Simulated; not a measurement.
Reactions of `F[Si](F)(Cl)[GeH3]`.

Gas-phase electronic energies from the program, PBE0-D4/def2-TZVP geometries. CBS: MP2 limit from def2 TZ/QZ plus the TZ coupled-cluster correction, frozen cores. This one scheme is used for every species, atoms too. DFT in def2-TZVPP. No spin–orbit coupling; open shells (•) take unrestricted orbitals. Spin–orbit coupling would lower the free atoms: a little for Cl, F, Si; clearly for Ge. For Ge outer-core shells are correlated without core-valence functions, so the limit isn't a true one: a few kJ/mol of doubt a bond, and 10 to 20 or more in all where bonds break to atoms. Scalar relativity is left out up to krypton. Each species was taken in one conformer, which may not be the lowest.

```
                                                                   reaction  CCSD(T)/CBS(def2) (kcal/mol)
                            `F[Si](F)(Cl)[GeH3]` → `F[SiH](F)Cl` + `[GeH2]`                          42.5
 `F[Si](F)(Cl)[GeH3]` + `OC#C[SiH3]` → `[SiH3]C#C[O][GeH3]` + `F[SiH](F)Cl`                             ?
                             `F[Si](F)(Cl)[GeH3]` → F• + `F[Si](Cl)[GeH3]`•                         159.6
                   `F[Si](F)(Cl)[GeH3]` + HCl → `F[Si](Cl)(Cl)[GeH3]` + H–F                          10.8
                       `F[Si](F)(Cl)[GeH3]` + H₂ → `F[SiH](Cl)[GeH3]` + H–F                          31.2
                             `F[Si](F)(Cl)[GeH3]` → `F[SiH2][GeH]([F])[Cl]`                          32.8
 `F[Si](F)(Cl)[GeH3]` + `O[SiH](O)F` → `O[SiH](F)[O][GeH3]` + `F[SiH](F)Cl`                             ?
`F[Si](F)(Cl)[GeH3]` + `N[SiH](F)F` → `F[SiH](F)[NH][GeH3]` + `F[SiH](F)Cl`                          -0.5
                       `F[Si](F)(Cl)[GeH3]` → Cl• + 2 F• + Ge• + 3 H• + Si•                             ?
                       `F[Si](F)(Cl)[GeH3]` + HCl → `F[Si](F)(Cl)Cl` + GeH₄                         -19.7
```

Question: Fill in the missing values. (Estimate.)

Answer: Computed: `F[Si](F)(Cl)[GeH3]` + `OC#C[SiH3]` → `[SiH3]C#C[O][GeH3]` + `F[SiH](F)Cl`: -8.0 kcal/mol; `F[Si](F)(Cl)[GeH3]` + `O[SiH](O)F` → `O[SiH](F)[O][GeH3]` + `F[SiH](F)Cl`: -7.2 kcal/mol; `F[Si](F)(Cl)[GeH3]` → Cl• + 2 F• + Ge• + 3 H• + Si•: +651.6 kcal/mol.

Largest T1 diagnostic: 0.014, for `F[Si](Cl)[GeH3]`•.

Wall times of runs on species here (2 to 11 atoms): PBE0-D4/def2-TZVPP single point (18 runs), 0.05 to 4.1 s each on 2 to 4 threads; PBE0-D4/def2-TZVP relaxation (18 runs), 0.15 to 53 s each on 2 to 4 threads, plus one NVIDIA H100 GPU for one of the runs; CCSD(T)/def2-TZVPP single point (18 runs), 0.1 s to 4.9 min each on 2 to 4 threads, plus one NVIDIA H100 GPU for 3 of the runs; PBE0-D4/def2-TZVP vibrational analysis (15 runs), 0.15 s to 2.3 min each on 2 to 4 threads, plus one NVIDIA H100 GPU for one of the runs. They ran on various AMD EPYC, Arm Neoverse and Intel Xeon processors (where recorded). Some hosts and some GPUs were shared, and the program was a development build.
